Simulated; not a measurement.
Species: Lr V. Configuration: [Rn] 5f13. Calculated with a radial shooting solver on a logarithmic mesh with Libxc functionals: Dirac Kohn-Sham, PBE, spin-unpolarised, spherical densities, finite nucleus; open shells fill j = l - 1/2 first; Fermi nuclear charge, rms radius 5.95 fm (estimated from 0.836 A^(1/3) + 0.57 fm).

Radial electron density D(r) = 4 pi r^2 rho(r):

```
   r/bohr * D(r) (the largest magnitude, 204, reaches the edge; | marks zero)
 0.001163 |             *
 0.001354 |               *
 0.001564 |                  *
 0.001806 |                     *
 0.002086 |                        *
 0.002428 |                            *
 0.002804 |                               *
 0.003239 |                                  *
  0.00374 |                                      *
 0.004354 |                                         *
 0.005029 |                                           *
 0.005807 |                                             *
 0.006707 |                                             *
 0.007808 |                                             *
 0.009017 |                                            *
  0.01041 |                                          *
  0.01203 |                                         *
  0.01389 |                                       *
  0.01617 |                                       *
  0.01867 |                                        *
  0.02157 |                                           *
  0.02491 |                                                *
    0.029 |                                                    *
  0.03349 |                                                      *
  0.03867 |                                                      *
  0.04466 |                                                   *
  0.05199 |                                               *
  0.06005 |                                            *
  0.06935 |                                             *
  0.08009 |                                                 *
  0.09324 |                                                     *
   0.1077 |                                                      *
   0.1244 |                                                *
   0.1436 |                                         *
   0.1672 |                                    *
   0.1931 |                                     *
    0.223 |                                        *
   0.2575 |                                        *
   0.2974 |                                  *
   0.3462 |                         *
   0.3999 |                  *
   0.4618 |               *
   0.5333 |              *
   0.6209 |              *
    0.717 |            *
   0.8281 |         *
   0.9564 |       *
    1.113 |     *
    1.286 |   *
    1.485 |  *
    1.715 | *
    1.996 |*
    2.306 *
    2.663 *
    3.075 *
     3.58 *
    4.135 *
    4.775 *
```

D(r) has 5 maxima, at r = 0.00698, 0.0354, 0.101, 0.242, 0.542 bohr, and minima at 0.0153, 0.0625, 0.175, 0.504 bohr, inside which lie 2.15, 10.75, 30.32, 64.28 electrons.

Cost: the calculation behind this took 0.19 s of wall time on one thread (processor not recorded).
